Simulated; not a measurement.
Results of a calculation; reference values are marked as such.
Np II, 92 electrons, occupied as [Rn] 5f5 7s1 (not the ground configuration).

Level of theory: scalar-relativistic Kohn-Sham, LDA (Slater exchange, Perdew-Wang correlation), spin-unpolarised, spherical densities, point nucleus (a radial shooting solver on a logarithmic mesh with Libxc functionals).

Energy parts (Ry):
| part | energy |
|---|---|
| total | -57505.6951 |
| kinetic | 68025.2255 |
| electron-nucleus | -145946.3369 |
| Hartree | 21349.6138 |
| exchange-correlation | -934.1975 |

Orbitals (lengths in bohr, moments of r in powers of bohr; r(max) is where P^2 peaks):
| orbital | occ. | eigenvalue (Ry) | <1/r> | r(max) |
|---|---|---|---|---|
| 1s | 2 | -8756.941 | 125.4 | 0.007959 |
| 2s | 2 | -1644.378 | 29.55 | 0.04748 |
| 2p | 6 | -1360.437 | 24.48 | 0.04072 |
| 3s | 2 | -416.7895 | 10.87 | 0.1345 |
| 3p | 6 | -338.2412 | 9.454 | 0.1376 |
| 3d | 10 | -271.4098 | 8.763 | 0.1125 |
| 4s | 2 | -107.0064 | 4.749 | 0.2993 |
| 4p | 6 | -81.37246 | 4.161 | 0.3207 |
| 4d | 10 | -56.04335 | 3.759 | 0.3236 |
| 4f | 14 | -29.31617 | 3.418 | 0.2801 |
| 5s | 2 | -24.10224 | 2.153 | 0.6198 |
| 5p | 6 | -16.11183 | 1.851 | 0.6899 |
| 5d | 10 | -7.84788 | 1.534 | 0.7796 |
| 6s | 2 | -3.93629 | 0.9109 | 1.321 |
| 6p | 6 | -2.06901 | 0.7135 | 1.592 |
| 7s | 1 | -0.66913 | 0.3302 | 3.338 |
| 5f | 5 | -0.55865 | 0.9206 | 1.033 |

The highest occupied level is 5f at -7.601 eV. Summed over all electrons, <r^2> = 75.07 bohr^2, which gives a Langevin (diamagnetic) susceptibility term of -59.5 x 10^-6 cm^3/mol.

Timing: the run behind this needed 0.3 s on one thread (processor not recorded).
